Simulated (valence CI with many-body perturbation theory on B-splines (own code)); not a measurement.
Results of a calculation; reference values are marked as such.
Basis-set convergence for Pa⁷⁷⁺

Method: relativistic CI+MBPT: four valence electrons over a frozen Dirac-Fock core [Ne], a basis of 9 s, 9 p, 8 d, 6 f, 3 g, 1 h functions for each j, with the one-electron correlation potential Σ1, the two-electron term Σ2, the three-electron term Σ3, Breit, model QED; selected CI, second order for the rest, scaled by the run's own slope (own B-spline code, finite nucleus).

No measured spectrum was set against this ion. As an estimate, large intervals hold to a few tenths of a per cent, small ones and those within an open d or f shell to about a per cent.

The reference run has the lowest level (3s^2 3p1/2^2) J=0 and an ionisation energy of 11098.6 eV. Its largest variational space holds 20000 state functions.

Levels are named by their leading jj configuration (3d3/2^4 stands for four electrons in 3d with j = 3/2), which in mixed levels can hold well under half, so a name can repeat and another be missing.

Changed runs:
A. basis 6 s, 6 p, 5 d, 3 f, 1 g
B. basis 5 s, 5 p, 4 d, 2 f

Excitation energies of the reference run in cm⁻¹, and shifts in cm⁻¹:

| Level | Reference | A | B |
| --- | --- | --- | --- |
| (3s^2 3p1/2 3p3/2) J=1 | 7855260 | -105 | -368 |
| (3s^2 3p1/2 3p3/2) J=2 | 7947100 | +32 | +75 |
| (3s 3p1/2^2 3p3/2) J=2 | 9793360 | -137 | -435 |
| (3s 3p1/2^2 3p3/2) J=1 | 10046100 | -40 | -108 |
| (3s^2 3p1/2 3d3/2) J=2 | 10162700 | +114 | +245 |
| (3s^2 3p1/2 3d3/2) J=1 | 10680500 | +365 | +1295 |
| (3s^2 3p1/2 3d5/2) J=2 | 12079000 | +169 | +484 |
| (3s^2 3p1/2 3d5/2) J=3 | 12101900 | +310 | +943 |
| (3s 3p1/2^2 3d3/2) J=1 | 12149900 | +8.7 | -18 |
| (3s 3p1/2^2 3d3/2) J=2 | 12231400 | +122 | +394 |
| (3s 3p1/2^2 3d5/2) J=3 | 14017900 | +130 | +293 |
| (3s 3p1/2^2 3d5/2) J=2 | 14168200 | +313 | +1032 |
| Ionisation energy (eV) | 11098.6 | -0.031 | -0.13 |

Timing: 3 timed runs behind this took 10 to 30 s of wall time each, on one thread of Arm Neoverse V1. The hosts were shared with other jobs, which can slow a run.
